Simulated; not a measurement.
Dispersion coefficients C6 (hartree bohr^6) between ground-configuration atoms and ions, from the Casimir-Polder integral (3/pi) of alpha_A(iw) alpha_B(iw). All-electron calculation, scalar-relativistic Kohn-Sham, LDA (Slater exchange, Perdew-Wang correlation), spin-polarised, spherical densities, finite nucleus; open shells are filled with parallel spins first (spin-orbit coupling, left out, can overturn this in heavy ions); Fermi nuclear charge, rms radius of each element as measured or else 0.836 A^(1/3) + 0.57 fm. Program: a radial shooting solver on a logarithmic mesh with Libxc functionals. Response by self-consistent Sternheimer equations with the Hartree and adiabatic LDA kernel, the relativistic mass of each level held fixed and spin-orbit coupling left out. For heavy and open-shell atoms this level of theory can miss by tens of per cent.

| C6 | Sg2+ | Er+ | Gd3+ | At+ | V+ | Lu+ | Co |
|---|---|---|---|---|---|---|---|
| Sg2+ | 178.4 |  |  |  |  |  |  |
| Er+ | 259.9 | 457.1 |  |  |  |  |  |
| Gd3+ | 72.02 | 92.50 | 32.34 |  |  |  |  |
| At+ | 208.3 | 304.0 | 83.04 | 244.3 |  |  |  |
| V+ | 109.1 | 173.4 | 41.80 | 127.6 | 69.46 |  |  |
| Lu+ | 289.6 | 493.6 | 103.5 | 339.9 | 190.2 | 539.4 |  |
| Co | 247.8 | 428.2 | 87.18 | 291.4 | 163.9 | 467.5 | 405.7 |

Static polarisabilities (bohr^3): Sg2+ ([Rn] 5f14 6d3 7s1) 21.18, Er+ ([Xe] 4f12 6s1) 58.36, Gd3+ ([Xe] 4f7) 5.786, At+ ([Hg] 6p4) 24.37, V+ ([Ar] 3d4) 18.22, Lu+ ([Xe] 4f14 6s2) 55.40, Co ([Ar] 3d7 4s2) 49.20. The combination rule 2 Ca Cb / ((alpha_b/alpha_a) Ca + (alpha_a/alpha_b) Cb) gives 285.5 for At+-Co, against 291.4 from the integral.

Time and hardware: 7 timed runs behind this took 0.49 to 2.1 s of wall time each (median 1.4 s), on one thread (processor not recorded).
